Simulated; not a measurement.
Al (SMILES [Al+]), charge +1, singlet; the program with CCSD/def2-TZVP.

Starting point, a job that works:

Input for the program:
Input:
```yaml
crystal:
  periodic: [false, false, false]
  atoms:
    - {symbol: Al, position_ang: [0.00000000, 0.00000000, 0.00000000]}
basis:
  gaussian:
    orbitals: def2-TZVP
total_charge: 1
magnetization: {spin_polarized: false}
correlation: {method: ccsd}
```

It converges to -241.70808 Eh.

Edit:
```diff
     orbitals: def2-TZVP
-total_charge: 1
+total_charge: 1.5
 magnetization: {spin_polarized: false}
```

Task: What happens when this is run?

Result: The charge isn't a whole number. The program stops before any SCF cycle: `Error: invalid value for 'total_charge': a molecule in open space takes a whole number`.

Edit:
```diff
 total_charge: 1
-magnetization: {spin_polarized: false}
+magnetization: {spin_polarized: true, initial_magnetization: 2}
 correlation: {method: ccsd}
```

Task: What does the program do after this edit?

Result: 2 unpaired electrons were typed, which the even electron count allows, so the triplet is computed in place of the singlet. The run ends without an error, but with the wrong result: -241.54243 Eh against -241.70808 Eh for the correct input (103.9 kcal/mol). Signs: <S^2> 2.00 in place of 0.00.

Edit:
```diff
 magnetization: {spin_polarized: false}
-correlation: {method: ccsd}
+correlation: {method: "DLPNO-CCSD(T)"}
```

Task: What happens when this is run?

Result: The method is typed in another program's spelling. The program stops before any SCF cycle: `Error: YAML parse error: error: line 10 column 23: unknown variant 'DLPNO-CCSD(T)', expected one of mp2, rpa, ccsd, ccsd_t, bccd, bccd_t, ccsdt, ccsdt_q, ccsdt_q_b, ccsdtq, fci, sc_nevpt2, fic_nevpt4_sd, fic_mrcisd_q, fic_mrcisd_q_relaxed`.
